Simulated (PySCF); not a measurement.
Values are calculated unless marked as measured or tabulated.
**Si2GeH6SClO**

The system: Si2GeH6SClO, a small molecule (built as: Si site whose three back bonds go to OGeH3, Cl, SSiH3); neutral, doublet. The structure, one conformer, was relaxed in the gas phase by PBE0-D3(BJ)/def2-SVP. No frequency run checks that it is a minimum.

SMILES: [SiH3]S[Si](Cl)[O][GeH3]

Coordinates in Å:
```
Si1     0.321   -1.732   -0.716
O2      0.679   -0.125   -0.714
Ge3     1.926    0.928    0.047
Cl4     1.632   -2.696    0.597
S5     -1.708   -1.953   -0.037
Si6    -2.242    0.142    0.017
H7      1.756    0.830    1.570
H8      3.306    0.435   -0.410
H9      1.608    2.331   -0.483
H10    -3.683    0.125    0.399
H11    -1.469    0.884    1.054
H12    -2.086    0.796   -1.311
```

EPR values by unrestricted B3LYP, IGLO-III on Cl O S Si, def2-TZVP-core on Ge, pcH-1 on H (-core: s and p functions uncontracted, three tight s functions added).

Predict g and the largest hyperfine couplings. Where does the spin sit?

g = 2.0019, 2.0031, 2.0070. The spin sits on Si1 (70 %, bonded to 1 Cl + 1 O + 1 S) by Mulliken populations.
```tsv
atom	isotope	isotropic (MHz)	dipolar, principal values (MHz)
Si1	29Si	-1077.0	-108.2, 53.0, 55.2
Cl4	35Cl	39.1	-21.3, -21.0, 42.3
O2	17O	-54.6	-20.9, 10.0, 10.9
S5	33S	34.3	-16.9, -16.4, 33.3
H10	1H	6.5	-1.2, -0.5, 1.7
H7	1H	5.2	-1.0, -0.7, 1.7
```

How do the isotropic couplings move with BHandHLYP?

Si1 -1077.0 to -1112.7 MHz, Cl4 39.1 to 41.3 MHz, O2 -54.6 to -55.2 MHz, S5 34.3 to 35.9 MHz.

Hyperfine couplings lack scalar relativity, which matters from Cu on.

Run times: of two timed runs behind this (inputs of 12 atoms), the shorter took 5.4 min of wall time and the longer 6.9 min, on one thread of Arm Neoverse V1. The hosts were shared, so the times are rough.
